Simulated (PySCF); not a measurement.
PySCF input:

```python
from pyscf import gto, scf, dft

mol = gto.M(
    atom='''
    Sn   -0.63583677    0.47277619   -0.54053058
    O    -1.68753965   -1.20796526   -0.44194489
    Br    1.29406158   -0.39928822    0.87320252
    ''',
    basis='def2-tzvpd',
    ecp='def2-tzvp',
    charge=0,
    spin=1,
    verbose=4,
)

mf = dft.UKS(mol, xc='bp86').density_fit(auxbasis='def2-universal-jkfit')
mf.grids.level = 3
mf.conv_tol = 1e-9
mf.max_cycle = 100
mf.max_memory = 1500
mf.kernel()
if not mf.converged:
    mf = mf.newton()
    mf.kernel(mf.make_rdm1())
for _ in range(2):
    mo, _, stable, _ = mf.stability(return_status=True)
    if stable:
        break
    mf.kernel(mf.make_rdm1(mo, mf.mo_occ))
mf.analyze()
```

Task: Predict the final energy.

Result: -2864.12038 Eh (BP86/def2-TZVPD).

It need not be the lowest isomer of its formula.
